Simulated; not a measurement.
Someone proposes this structure and relaxes it. [RhO]+, multiplicity 3.

```xyz
2

Rh    -0.0213    -0.0527    -0.9346
O      0.0213     0.0527     0.9346
```
Charge +1, spin multiplicity 3.

Method: CAM-B3LYP/def2-TZVP with def2 ECPs, unrestricted.

After 7 energy evaluations the energy has fallen by 17.6 kcal/mol and the intended bonds are there. The end point (C∞v): minimum.

Final geometry:
Bonds (Å): Rh1–O2 1.638.

No other multiplicity that converged ends lower. At the end point <S²> = 2.01. Spin–orbit coupling is left out, which matters for heavy atoms. Bonds are judged by distance (1.2 times the sum of covalent radii, 1.32 for bridging hydrogen, 1.5 where pieces are held stiffly; atoms across a flat four-ring of two O, N, S or halogen bridges, and doubly bridged s-block atoms, are not joined).
